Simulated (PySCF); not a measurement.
## Electron affinity of Po by level of theory

Po⁻ [Xe] 4f14 5d10 6s2 6p5 (2P) → Po [Xe] 4f14 5d10 6s2 6p4 (3P), as a difference of total energies. Calculation: PySCF 2.14, in aug-cc-pVTZ-PP with one added diffuse shell each of d, f type with ECP60MDF (6s5p5d3f, 67 functions); a scalar-relativistic core potential. Correlated levels: valence: 5s2 5p6 5d10 frozen. The calculations carry no spin-orbit coupling.

```
           method  electron affinity (eV)
              UHF                   0.916
              LDA                   2.211
              PBE                   1.950
             PBE0                   1.891
           r2SCAN                   1.868
             PW91                   1.999
          wB97M-V                   1.861
            B97-3                   1.850
        BHandHLYP                   1.831
    MP2 (valence)                   1.694
SCS-MP2 (valence)                   1.696
```

Question: How much does correlation contribute at MP2 (valence)?

Answer: 1.694 − (0.916) = 0.778 eV, measured against UHF.

Spin-orbit coupling is strong in these open shells (close to jj coupling). The scalar numbers leave it out and a first-order estimate fails, so it can dominate the gap to the real levels.

In the anion the highest occupied orbital energy is positive at LDA, PBE, r2SCAN, PW91, a self-interaction effect; the basis confines that electron, and the energy difference can still be sensible.
